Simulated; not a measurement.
`O[SiH]([GaH2])CF` + `[AlH2][NH][SiH2]Br` → `O[SiH]([AlH2])CF` + `[GaH2][NH][SiH2]Br`  (redistribution)

Computed with an electronic-structure code on PBE0-D4/def2-TZVP structures; ΔE is electronic, products minus reactants. CCSD(T)/CBS adds triple-zeta CCSD(T) − MP2 to the extrapolated MP2 energy (def2 sets, frozen cores). Functionals use def2-TZVPP. B3LYP here is the variant with VWN-RPA as its local correlation; programs differ in this. For Br, Ga outer-core shells are correlated without core-valence functions, which leaves a few kJ/mol of doubt a bond. Scalar relativity is left out up to krypton. Each species was taken in one conformer, which may not be the lowest.

`O[SiH]([GaH2])CF`:

Cartesian coordinates in Å:
```
O 0.682 -1.794 -1.013
Si -0.290 -0.807 -0.106
Ga -0.947 1.244 -1.183
C 0.695 0.189 1.200
F 0.650 1.540 0.736
H 0.811 -2.691 -0.703
H -1.279 -1.657 0.625
H -0.134 1.817 -2.397
H -2.187 2.040 -0.637
H 1.751 -0.077 1.281
H 0.248 0.195 2.197
```

`[AlH2][NH][SiH2]Br`:

Z-matrix (Å, degrees):
```
Si
N 1 1.708
Br 1 2.236 2 112.4
H 1 1.481 2 112.2 3 118.0
H 1 1.479 2 108.3 3 -117.9
Al 2 1.791 1 128.4 3 103.0
H 2 1.013 1 114.7 3 -71.8
H 6 1.578 2 117.3 1 3.6
H 6 1.581 2 117.2 1 -177.2
```

`O[SiH]([AlH2])CF`:

Z-matrix (Å, degrees):
```
Si
Al 1 2.480
C 1 1.899 2 109.4
O 1 1.658 2 112.9 3 125.6
H 1 1.489 2 111.2 3 -117.0
H 2 1.590 1 121.5 3 65.7
H 2 1.593 1 119.8 3 -114.3
F 3 1.390 1 111.9 2 -173.0
H 3 1.097 1 111.8 2 66.0
H 3 1.098 1 109.6 2 -52.9
H 4 0.957 1 117.8 2 -40.4
```

`[GaH2][NH][SiH2]Br`:

Z-matrix (Å, degrees):
```
Si
N 1 1.704
Br 1 2.239 2 112.8
H 1 1.479 2 108.4 3 117.7
H 1 1.481 2 112.1 3 -118.0
Ga 2 1.844 1 127.4 3 -99.1
H 2 1.011 1 116.5 3 73.3
H 6 1.557 2 115.9 1 -5.3
H 6 1.559 2 115.9 1 175.7
```

(1) Is it downhill or uphill in electronic energy at CCSD(T)/CBS, and by how much? (An estimate is asked.)

(2) What do these levels give: PBE0-D4, B3LYP, SCS-MP2/def2-TZVPP, CCSD/def2-TZVPP, CCSD(T)/def2-TZVPP, CCSD/CBS(def2)? (Estimate.)

Largest T1 diagnostic among the species: 0.013.

## Answers

(1) Computed: Uphill: ΔE = +65.5 kJ/mol.

(2) The calculation gave: PBE0-D4 63.3, B3LYP 66.8, SCS-MP2/def2-TZVPP 66.4, CCSD/def2-TZVPP 65.5, CCSD(T)/def2-TZVPP 65.8, CCSD/CBS(def2) 65.2 kJ/mol.

In def2-TZVPP, CCSD(T) changes the Hartree–Fock value by +3.8 kJ/mol (the triples alone add +0.3 kJ/mol) and MP2 changes it by +6.5 kJ/mol.

Wall-clock times of runs on species here (9 to 11 atoms): PBE0-D4/def2-TZVPP single point (4 runs), 3.3 to 5.5 s each; PBE0-D4/def2-TZVP relaxation (4 runs), 28 s to 1.9 min each; PBE0-D4/def2-TZVP vibrational analysis (3 runs), 2.5 to 3.4 min each; CCSD(T)/def2-TZVPP single point (4 runs), 82 s to 5.5 min each. They ran on 4 threads of Arm Neoverse N1 or Arm Neoverse V2 (where recorded). Some hosts were shared, so the times are rough. The program was a development build.
